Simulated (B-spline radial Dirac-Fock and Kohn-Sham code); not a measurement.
## Magnetic form factor of the 4f shell of Ra⁴⁰⁺

System: the Ra⁴⁰⁺ ion, configuration [Kr] 4d10 4f2.

These are calculated numbers from a B-spline atomic structure program; the model is Dirac-Fock orbitals of the configuration average with a finite nucleus. ⟨j_K⟩ is the integral of the 4f radial density with the spherical Bessel function j_K(4πsr), s = sin θ/λ.

Hund's rules give S = 1, L = 5, J = 4 for 4f2, so g = 0.800, and the dipole approximation is F = ⟨j0⟩ + C₂⟨j2⟩ with C₂ = (2 − g)/g = 1.500.

```csv
s (Å⁻¹),⟨j0⟩,⟨j2⟩,⟨j4⟩,⟨j6⟩,F (dipole)
0,1.0000,0.0000,0.0000,0.0000,1.0000
0.05,0.9978,0.0009,0.0000,0.0000,0.9991
0.1,0.9913,0.0035,0.0000,0.0000,0.9965
0.15,0.9805,0.0078,0.0000,0.0000,0.9921
0.2,0.9656,0.0137,0.0001,0.0000,0.9861
0.25,0.9467,0.0211,0.0002,0.0000,0.9783
0.3,0.9241,0.0299,0.0004,0.0000,0.9689
0.35,0.8981,0.0399,0.0006,0.0000,0.9579
0.4,0.8689,0.0510,0.0011,0.0000,0.9453
0.45,0.8369,0.0629,0.0017,0.0000,0.9312
0.5,0.8024,0.0755,0.0025,0.0001,0.9157
0.6,0.7276,0.1020,0.0049,0.0002,0.8807
0.7,0.6475,0.1289,0.0085,0.0004,0.8408
0.8,0.5651,0.1545,0.0135,0.0007,0.7969
0.9,0.4832,0.1777,0.0197,0.0014,0.7498
1,0.4042,0.1975,0.0273,0.0023,0.7003
1.1,0.3299,0.2130,0.0359,0.0037,0.6494
1.2,0.2619,0.2239,0.0454,0.0055,0.5977
1.4,0.1478,0.2319,0.0656,0.0108,0.4957
1.6,0.0646,0.2234,0.0849,0.0183,0.3997
```

Radial moments of the shell: ⟨r²⟩ = 0.1188, ⟨r⁴⟩ = 0.02239, ⟨r⁶⟩ = 0.006162 in powers of bohr.
